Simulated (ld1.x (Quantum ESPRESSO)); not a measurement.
## Plane-wave convergence, PAW potential for In

```
Element                 : indium (In)
Generator               : ld1.x (Quantum ESPRESSO) 7.5
Type                    : PAW
Functional              : PBE
Relativity              : scalar-relativistic
Frozen core             : [Kr]
Valence charge          : 13
Reference configuration : 4d10 5s0 5p0 (charge +3)
Partial waves           : 5s (bound, empty): rcut 1.55, rcutus 1.85 bohr; 5s channel at -0.6 Ry: rcut 1.55, rcutus 1.85 bohr; 5p (bound, empty): rcut 2.20, rcutus 2.85 bohr; 5p channel at -1.45 Ry: rcut 2.20, rcutus 2.85 bohr; 4d (bound): rcut 1.10, rcutus 1.35 bohr; 4d channel at -2.9 Ry: rcut 1.10, rcutus 1.35 bohr
Local potential         : all-electron potential smoothed inside 1.50 bohr (lloc = -2)
Core correction         : a·sin(br)/r model core, default radius (ld1.x builds one for every PAW set, though the input has nlcc=.false.)
Augmentation charge     : PSQ, radius 0.80 bohr
```

The pseudo-atom Hamiltonian at the reference potential is diagonalised in spherical Bessel functions j_l(qr) that vanish at 20 bohr, with q² up to the cutoff. All-electron valence levels (Ry): 5s -2.4301, 5p -1.8135, 4d -3.5197.

Problem. How do the lowest levels (Ry) of each channel move with the cutoff, and are there ghosts?

Solution.

```
cutoff (Ry)     s #1     s #2     p #1     d #1     d #2     f #1     f #2  Σ f·Δε (mRy)
          8  -2.4570  -1.8442  -1.8130  -1.6608  -0.7254  -0.6504  -0.3992       18588.8
         15  -3.5837  -2.4293  -1.8135  -2.0290  -0.8134  -0.6573  -0.4034       14907.0
         25  -3.9716  -2.4300  -1.8135  -2.5491  -0.9081  -0.6588  -0.4043        9706.0
         40  -3.9808  -2.4301  -1.8135  -3.4241  -1.0315  -0.6589  -0.4044         956.0
         55  -3.9827  -2.4301  -1.8135  -3.5177  -1.0434  -0.6589  -0.4044          20.4
         80  -3.9827  -2.4301  -1.8135  -3.5189  -1.0435  -0.6589  -0.4044           7.6
        110  -3.9827  -2.4302  -1.8135  -3.5196  -1.0436  -0.6589  -0.4044           1.1
        160  -3.9828  -2.4302  -1.8135  -3.5197  -1.0436  -0.6589  -0.4044           0.2
        400  -3.9828  -2.4302  -1.8135  -3.5197  -1.0436  -0.6589  -0.4044           0.0
```

Result: ghost state, extra bound levels that the all-electron valence spectrum of the same l lacks: s at -54.2 eV (a true bound ghost makes a file unfit for plane-wave use); 10 mRy is reached at 80 Ry and 1 mRy at 120 Ry.

Test run stopped at test 1 of 7 (negative rho).

Timing: the calculation behind this needed 0.87 s on one thread (processor not recorded).
